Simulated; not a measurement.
The structure below was handed to an optimiser as a first guess. [boron monoxide dimer]+ (intended: bonds O1–B2, B2–B3, B3–O4), all coordinates scaled by 0.88.

```xyz
4

O     -1.7402    -0.0275    -0.2463
B     -0.7052    -0.0114    -0.0990
B      0.7051     0.0114     0.0991
O      1.7403     0.0274     0.2462
```
Charge +1, spin multiplicity 2.

Level of theory: r2SCAN0/def2-TZVP, unrestricted as run.

After 6 energy evaluations the energy has fallen by 109.9 kcal/mol and the intended bonds are there. The end point (D∞h): minimum.

Final geometry:
Bonds (Å): O1–B2 1.233, B2–B3 1.626, B3–O4 1.233; angles (°): O1–B2–B3 179.9, B2–B3–O4 180.0.

This linear structure has bending modes that are not degenerate, as happens for one component of a Π or Δ state; one real determinant describes such a state only in part. <S²> is 0.86 against 0.75 for a pure state. The multiplicity was held at 2; other spin states were not compared, and one may lie lower. Bonds are judged by distance (1.2 times the sum of covalent radii, 1.32 for bridging hydrogen, 1.5 where pieces are held stiffly; atoms across a flat four-ring of two O, N, S or halogen bridges, and doubly bridged s-block atoms, are not joined).
